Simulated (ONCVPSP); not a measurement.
**Building the ONCV potential for vanadium (V) (PBEsol, fully relativistic).**

Input for ONCVPSP 4.0.1:

```
# ATOM AND REFERENCE CONFIGURATION
# atsym  z   nc   nv     iexc    psfile
  V 23.00    3    4  -116133      upf
#
#   n    l    f
    1    0    2.00
    2    0    2.00
    2    1    6.00
    3    0    2.00
    3    1    6.00
    3    2    3.00
    4    0    2.00
#
# PSEUDOPOTENTIAL AND OPTIMIZATION
# lmax
    2
#
#   l,   rc,      ep,       ncon, nbas, qcut
    0    0.40    0.00    4    8   26.10
    1    1.60    0.00    3    7    8.60
    2    1.40    0.00    5    9   10.00
#
# LOCAL POTENTIAL
# lloc, lpopt,  rc(5),   dvloc0
    4    5    0.35    0.00
#
# VANDERBILT-KLEINMAN-BYLANDER PROJECTORs
# l, nproj, debl
    0    2    2.30
    1    1    2.40
    2    2    0.50
#
# MODEL CORE CHARGE
# icmod, fcfact, rcfact
    3    4.75    1.15
#
# LOG DERIVATIVE ANALYSIS
# epsh1, epsh2, depsh
   -4.00    5.00    0.02
#
# OUTPUT GRID
# rlmax, drl
    6.00    0.01
#
# TEST CONFIGURATIONS
# ncnf
    4
# nvcnf
#   n    l    f
    4
    3    0    2.00
    3    1    6.00
    3    2    3.00
    4    0    1.00
#
    4
    3    0    2.00
    3    1    6.00
    3    2    3.00
    4    0    0.00
#
    4
    3    0    2.00
    3    1    6.00
    3    2    2.00
    4    0    0.00
#
    4
    3    0    2.00
    3    1    6.00
    3    2    4.00
    4    0    0.00
#
```

Command:

```bash
oncvpspr.x < V.dat > V.out
```

The program printed (shortened: citation, most of the input echo, consistency checks and plot data are left out):

```
ONCVPSP  (Optimized Norm-Conservinng Vanderbilt PSeudopotential)
relativistic version 4.0.1

#   n    l    f        energy (Ha)
    1    0    2.00    -1.9688159D+02
    2    0    2.00    -2.2113807D+01
    2    1    6.00    -1.8385598D+01    -1.8646040D+01
    3    0    2.00    -2.5732614D+00
    3    1    6.00    -1.6045535D+00    -1.6351845D+00
    3    2    3.00    -1.8956915D-01    -1.9198507D-01
    4    0    2.00    -1.7329524D-01

Reference configufation results
  iterations    25
  all-electron total energy (Ha)   -9.47996660D+02

Begin loop to  construct optimized pseudo wave functions
and semi-local pseudopoentials for all angular momenta

Calculating optimized projector #   1

 for l=   0

    Fraction of norm inside rc  0.058320
    Optimizing pswf for qcut=  26.12 a_B^-1,  ecut= 341.02 Ha
    Residual kinetic energy error=  8.97D-04 Ha
 ERROR pspot:  first pseudo wave function has node,          program will stop
 ERROR pspot: try changing psp parameters for this l
```

The run stopped because the optimised pseudo-wave of the first projector has a node, so the radial equation cannot be inverted for a potential.

The run took about 0.29 s on one core of a shared server CPU.
